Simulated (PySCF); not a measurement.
Al2(mu-H)2(Cl)4 (Al2Cl4H2), SMILES [Cl][AlH][Cl].[Cl][AlH][Cl] (of the two monomers; the molecule is their bridged dimer), neutral, multiplicity 1.

Coordinates come from a B3LYP-D3(BJ)/def2-SVP optimisation. The isomer is the one that the SMILES or the coordinates give; other isomers of the formula were not compared.

These are CAM-B3LYP/def2-TZVP (PySCF) values and carry that method's errors.

Gas-phase values at a fixed geometry.

Computed frontier levels, gap, dipole moment and polarisability:
* **highest occupied level**: -10.84 eV
* **lowest empty level**: -0.73 eV
* **orbital gap**: 10.11 eV
* **dipole moment**: 0.00 D
* **quadrupole, principal values (traceless, Buckingham form, about the centre of nuclear charge)**: -5.50, -5.23, 10.73 D·Å
* **mean static polarisability**: 93.1 bohr³ (13.79 Å³)
* **polarisability, principal values**: 68.6, 104.7, 105.9 bohr³
